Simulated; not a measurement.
Tl+, 80 electrons, occupied as [Hg].

All-electron calculation, scalar-relativistic Kohn-Sham, LDA (Slater exchange, Perdew-Wang correlation), spin-polarised, spherical densities, point nucleus. Program: a radial shooting solver on a logarithmic mesh with Libxc functionals.

Energy parts (eV):
total: -550616.24
kinetic: 620236.62
electron-nucleus: -1373059.66
Hartree: 212198.81
exchange-correlation: -9992.00

Orbitals (lengths in bohr, moments of r in powers of bohr; <r^-3> diverges for s and p1/2; r(max) is where P^2 peaks):
| orbital | occ. | eigenvalue (eV) | r(max) | <r^-3> | <r> | <1/r> |
|---|---|---|---|---|---|---|
| 1s | 2 | -85578.35 | 0.01003 | - | 0.01632 | 99.46 |
| 2s | 2 | -15244.37 | 0.05816 | - | 0.06877 | 23.34 |
| 2p | 6 | -13115.59 | 0.04834 | 28130 | 0.06236 | 20.59 |
| 3s | 2 | -3643.955 | 0.1640 | - | 0.1777 | 8.648 |
| 3p | 6 | -3031.463 | 0.1639 | 6494 | 0.1794 | 7.846 |
| 3d | 10 | -2396.416 | 0.1334 | 794.9 | 0.1625 | 7.373 |
| 4s | 2 | -818.2840 | 0.3690 | - | 0.3919 | 3.721 |
| 4p | 6 | -617.4943 | 0.3891 | 1588 | 0.4179 | 3.348 |
| 4d | 10 | -382.2695 | 0.3955 | 171.2 | 0.4400 | 3.008 |
| 4f | 14 | -121.7782 | 0.3574 | 34.18 | 0.4677 | 2.605 |
| 5s | 2 | -138.6784 | 0.8068 | - | 0.8760 | 1.555 |
| 5p | 6 | -83.6460 | 0.9034 | 288.4 | 1.007 | 1.325 |
| 5d | 10 | -22.9800 | 1.116 | 18.42 | 1.384 | 0.9518 |
| 6s | 2 | -16.6868 | 2.044 | - | 2.377 | 0.5347 |
| 6p | 0 | -8.4383 | 2.684 | 21.11 | 3.201 | 0.3904 |
| 7s | 0 | -3.6490 | 5.589 | - | 6.290 | 0.2016 |

The highest occupied level is 6s at -16.687 eV. Summed over all electrons, <r^2> = 51.95 bohr^2, which gives a Langevin (diamagnetic) susceptibility term of -41.1 x 10^-6 cm^3/mol. For comparison, the ionisation energy in NIST's Atomic Spectra Database is 20.428 eV (measured). In exact Kohn-Sham theory the highest level is minus the ionisation energy, but local and semilocal functionals leave it too shallow, through self-interaction and a potential that decays too fast; potentials with the right tail come closer. The density falls to 0.001 e/bohr^3 at r = 3.94 bohr.

Beside tabulated values, note that scalar-relativistic runs lack spin-orbit coupling.

Cost: the run behind this needed 0.29 s on one thread (processor not recorded).
